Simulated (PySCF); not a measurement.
Structure problem from calculated spectra and properties.

Formula: C3H7NO2Si2.

| Quantity | Value |
| --- | --- |
| 13C NMR | chemical shifts (computed TMS as zero) by class: 216.8 (1 C), 210.1 (1 C), 19.7 (1 C) ppm [GIAO PBE0/pcSseg-1] |
| Polarisability | 94.3 au [wB97X-D/def2-SVPD] |
| 1H NMR | chemical shifts (computed TMS as zero) by class: 5.44 (1 H), 5.22 (3 H), 2.56 (3 H) ppm [GIAO PBE0/pcSseg-1] |
| NMR, other nuclei | isotropic shieldings of nuclei other than C and H, by class: -226 (1 N), -369 (1 O), 284 (1 O), 353 (1 Si), 387 (1 Si) ppm [GIAO PBE0/pcSseg-1] |
| UV, first state | lowest singlet excitation: 2.98 eV (415 nm, f = 0.001) [TDDFT wB97X-D/def2-SVPD] |
| UV, strongest line | among the 8 lowest singlet transitions: S8 at 6.94 eV (179 nm, f = 0.132) [TDDFT wB97X-D/def2-SVPD] |
| Rotational structure | rotational constants A, B, C: 2.997, 0.769, 0.709 GHz [GFN2-xTB] |

Gas-phase values; electronic properties from PySCF, density fitting. Levels stand in brackets. The structure is a single GFN2-xTB conformer in the gas phase; no vibrational or solvent corrections. NMR classes are plain means over equivalent atoms (diastereotopic ones count apart unless rotation or inversion swaps them), as if these changed places fast.

Q: Give a SMILES that accounts for the data.

A: Numbering: `[CH3:1][C:2]1=[N:3][Si@@H:4]([O:5][SiH3:6])[C:7]1=[O:8]`. Its formula, C3H7NO2Si2, gives 3 degrees of unsaturation: 1 ring and 2 π bonds in the structure found. 3 carbons fall into 3 classes; from least to most shielded: carbonyl carbon [C7] (216.8 ppm), C=N carbon [C2] (210.1 ppm), methyl carbon [C1] (19.7 ppm). Hydrogen classes from least to most shielded: 1 H on an oxygen-bound silicon, Si4 (5.44 ppm), 3 H on an oxygen-bound silicon, Si6 (5.22 ppm), 3 H on a methyl carbon, C1 (2.56 ppm, a mean of values up to 0.7 ppm apart in this geometry). The other shieldings belong to: -226 ppm, C=N nitrogen [N3]; -369 ppm, carbonyl oxygen [O8]; 284 ppm, siloxane oxygen [O5]; 353 ppm, oxygen-bound silicon [Si4]; 387 ppm, oxygen-bound silicon [Si6]. The optimised geometry has point group C1 and is an asymmetric top. Structure: `CC1=N[Si@@H](O[SiH3])C1=O`. Computed isomers that give other values at the same levels: `C[Si@]([SiH3])(C#N)OC=O` (13C chemical shifts (computed TMS as zero) by class: 166.9 (1 C), 125.5 (1 C), 3.6 (1 C) ppm); `CC1=N[SiH2]O[SiH2]C1=O` (13C chemical shifts (computed TMS as zero) by class: 240.1 (1 C), 195.0 (1 C), 28.0 (1 C) ppm); `N#C[C@@]([SiH3])(C=O)O[SiH3]` (13C chemical shifts (computed TMS as zero) by class: 201.4 (1 C), 118.3 (1 C), 71.0 (1 C) ppm). The assignments are read from this structure; whether some other isomer fits the data as well wasn't checked. The mirror image fits equally.

Shape of the structure used: `[CH3:1][C:2]1=[N:3][Si@@H:4]([O:5][SiH3:6])[C:7]1=[O:8]`: N3–Si4–O5–Si6 28°.

Wall-clock times with 15 atoms in the input: PBE0/pcSseg-1 NMR shielding (4 runs), 53 to 76 s each; TDDFT wB97X-D/def2-SVPD, 1.9 min. They ran on one thread of Arm Neoverse N1. Each time covers all that its run computed. The hosts were shared with other jobs, which can slow a run.
